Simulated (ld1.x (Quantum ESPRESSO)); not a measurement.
**PBE PAW dataset for Cr, scalar-relativistic all-electron reference.**

* Element: chromium
* Generator: ld1.x (Quantum ESPRESSO) 7.5
* Type: PAW
* Functional: PBE
* Relativity: scalar-relativistic
* Frozen core: [Ne]
* Valence charge: 14
* Reference configuration: 3s2 3p6 3d5 4s1 4p0
* Partial waves: 3s (bound): rcut 1.25, rcutus 1.60 bohr; 4s (bound): rcut 1.25, rcutus 1.60 bohr; 3p (bound): rc 0.40 bohr; 4p (bound, empty): rc 0.40 bohr; 3d (bound): rcut 1.75, rcutus 2.30 bohr; 3d channel at 4.15 Ry: rcut 1.75, rcutus 2.30 bohr
* Local potential: all-electron potential smoothed inside 0.40 bohr (lloc = -1)
* Core correction: Bessel-smoothed model core inside 0.30 bohr
* Augmentation charge: PSQ, inside the norm-conserving radii

All-electron outer shells of the reference configuration (PBE, scalar-relativistic, ld1.x):

```tsv
shell	level (eV)	outermost node (bohr)	outermost maximum (bohr)
2s	-667.15	0.09	0.24
2p	-560.70	–	0.20
3s	-73.99	0.36	0.78
3p	-45.44	0.33	0.80
4s	-4.01	1.12	2.74
3d	-2.91	–	0.84
4p	-0.99	1.25	3.94
```

**Question.** Does the generator finish with these settings?

**Answer.** No. ld1.x (Quantum ESPRESSO) 7.5 stopped with "invmat: error in DGETRF": a PAW channel has rcut = rcutus, so it is not pseudised and its block of the matrix B = ⟨φ|χ⟩ is zero.

Timing: a run of the calculation behind this lasted 0.58 s of wall time on one thread (processor not recorded).
